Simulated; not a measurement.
Reactions of `BB(C)F`.

Computed with an electronic-structure code on PBE0-D4/def2-TZVP structures; ΔE is electronic, products minus reactants. CBS: MP2 limit from def2 TZ/QZ plus the TZ coupled-cluster correction, frozen cores. This one scheme is used for every species. Functionals use def2-TZVPP. B3LYP here is the variant with VWN-RPA as its local correlation; programs differ in this. For As outer-core shells are correlated without core-valence functions, which leaves a few kJ/mol of doubt a bond. Scalar relativity is left out up to krypton. Each species was taken in one conformer, which may not be the lowest.

```
                                                         reaction  B3LYP-D4 (kJ/mol)  PBE-D4 (kJ/mol)
`BB(C)F` + `[SiH3]C[SiH](Cl)Cl` → `BB(C)C[SiH3]` + `F[SiH](Cl)Cl`                 -5               -5
                `BB(C)F` + `COC[SiH2]F` → `BB(C)OC` + `FC[SiH2]F`                 16               15
                          `BB(C)F` + `CC(C)N` → `BNC(C)C` + `CBF`               -186             -182
                            `BB(C)F` + SiH₄ → `CB(F)[SiH3]` + BH₃                  9                8
                      `BB(C)F` + `BCB(C)O` → `BCB(B)F` + `CB(C)O`                  2                2
                         `BB(C)F` + `N[AsH2]` → `B[AsH]N` + `CBF`                -41              -46
                `BB(C)F` + `CC(O)[SiH3]` → `BOC(C)[SiH3]` + `CBF`               -182             -173
                        `BB(C)F` + `C=CBCl` → `BB(C)BCl` + `C=CF`                229              211
                      `BB(C)F` + `CC1=CB1` → `BB(C)C` + `FC1=CB1`                186              171
                `BB(C)F` + `O[SiH](S)Cl` → `BO[SiH](S)Cl` + `CBF`               -161             -148
```

Task: Give the CCSD(T)/CBS values in the same order. (Best estimate.)

Result: Computed: -8, 18, -183, 7, 1, -48, -179, 238, 191, -158 kJ/mol.

Largest T1 diagnostic: 0.014, for `B[AsH]N`.

Wall times of runs on species here (4 to 15 atoms): PBE-D4/def2-TZVPP single point (28 runs), 0.6 to 4.2 s each; PBE0-D4/def2-TZVPP single point (28 runs), 0.45 to 6 s each; B3LYP-D4/def2-TZVPP single point (28 runs), 0.55 to 9.5 s each; PBE0-D4/def2-TZVP relaxation (28 runs), 2 s to 1.8 min each; CCSD(T)/def2-TZVPP single point (28 runs), 0.85 s to 11 min each; PBE0-D4/def2-TZVP vibrational analysis (23 runs), 3.5 s to 4 min each. They ran on 2 to 4 threads of various AMD EPYC, Arm Neoverse and Intel Xeon processors (where recorded). Some hosts were shared with other jobs. The program was a development build.
